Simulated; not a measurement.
Final energies of [BH3]+ in kcal/mol relative to the state "doublet", each level at its own relaxed geometry (unnamed code in def2-TZVP; correlated levels with the program's default frozen cores; the program runs unrestricted). An optimiser finds the nearest stationary point, so a lower structure may exist.

The multiplicity alone is fixed; the levels may sit in different spatial states of the open shells.

CCSD(T) started from a stationary point reached with PBE0/def2-TZVP, and so inherits that basin.

The structure taken as zero, at frozen-core CCSD(T)/def2-TZVP:

```xyz
4

B      0.0842    -0.1100     0.1840
H     -0.9562     0.1148    -0.5166
H      0.5129    -0.6704     1.1215
H      0.3593     0.6657    -0.7889
```
Charge +1, spin multiplicity 2.

```json
[
 {"state": "quartet", "ends at CCSD(T) as": "bonds of the start, pyramidal, angles summing to 241° (C3v)", "PBE": "89.3", "r2SCAN": "85.6", "B3LYP (VWN5)": "96.9", "PBE0": "90.9", "CCSD(T)": "___"},
 {"state": "doublet", "ends at CCSD(T) as": "bonds of the start, planar with angles of 69°, 145° and 145° (C2v)", "PBE": "0.0", "r2SCAN": "0.0", "B3LYP (VWN5)": "0.0", "PBE0": "0.0", "CCSD(T)": "0.0"}
]
```

Problem. Estimate the withheld CCSD(T) energies.

Solution. 
- quartet, CCSD(T): 93.8
